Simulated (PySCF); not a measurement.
A PySCF script (with the pyscf-properties extension) for the NMR shieldings of SMILES C=C(C)P([SiH3])CC, C₅H₁₃PSi, on a GFN2-xTB geometry:

```python
import basis_set_exchange as bse
import numpy as np
from pyscf import gto, dft
from pyscf.prop import nmr

atoms = """
C    -0.259220   -2.081249   -0.446412
C    -0.915934   -0.927960   -0.408290
C    -2.338952   -0.844034    0.061388
P    -0.267285    0.642755   -1.071159
Si   -0.620032    2.003547    0.672317
C     1.580923    0.431357   -0.988353
C     2.179780    0.144804    0.382672
H    -0.721190   -2.995686   -0.107086
H     0.748763   -2.172066   -0.811546
H    -2.771148   -1.837518    0.163432
H    -2.933837   -0.269497   -0.648119
H    -2.394508   -0.338441    1.025986
H     0.325370    3.113952    0.540730
H    -1.988784    2.500603    0.533601
H    -0.471404    1.415993    2.009348
H     1.994167    1.362573   -1.389306
H     1.843473   -0.360263   -1.696502
H     1.685975   -0.701300    0.855651
H     3.239665   -0.086780    0.284057
H     2.079030    1.009889    1.034555
"""
names = dict.fromkeys(["C", "P", "Si", "H"], "pcSseg-1")
basis = {el: gto.basis.parse(bse.get_basis(n, elements=[el], fmt="nwchem")) for el, n in names.items()}
mol = gto.M(atom=atoms, basis=basis, charge=0, verbose=0)
mf = dft.RKS(mol, xc="PBE0")
mf.grids.level = 2
mf.grids.alignment = dft.numint.BLKSIZE   # the property module wants whole blocks of grid points
mf.conv_tol = 1e-9
mf.kernel()

calc = nmr.RKS(mf)   # GIAO
C = mf.mo_coeff
Co = C[:, mf.mo_occ > 0]
resp = mf.gen_response(singlet=True, hermi=2)
def vind(x):   # induced exchange potential for any number of trial vectors
    d = np.einsum("pi,xij,qj->xpq", C, 2 * x.reshape(-1, C.shape[1], Co.shape[1]), Co, optimize=True)
    return np.einsum("xpq,pi,qj->xij", resp(d - d.transpose(0, 2, 1)), C, Co, optimize=True).ravel()
mo1, _ = nmr.rhf.solve_mo1(calc, with_cphf=vind)
sigma = calc.kernel(mo1)
for i, s in enumerate(sigma):   # ppm
    print("%2d %-2s %9.2f" % (i, mol.atom_pure_symbol(i), np.trace(s) / 3))
```

Task: What does it print?

Result: 
```
 0 C      64.92
 1 C      36.66
 2 C     159.88
 3 P     410.91
 4 Si    432.56
 5 C     168.70
 6 C     174.66
 7 H      25.87
 8 H      26.55
 9 H      29.66
10 H      29.80
11 H      29.84
12 H      27.92
13 H      27.67
14 H      27.60
15 H      30.15
16 H      29.65
17 H      29.98
18 H      30.49
19 H      30.92
```

These numbers come from an equivalent density-fitted implementation of the same equations, which agrees with the script to about 0.01 ppm for H and up to a few tenths of a ppm for heavy atoms, so last digits may differ.

Size and cost of the density-fitted run: 198 basis functions, 60 s wall time on 1 thread of an Arm Neoverse N1, shared host.
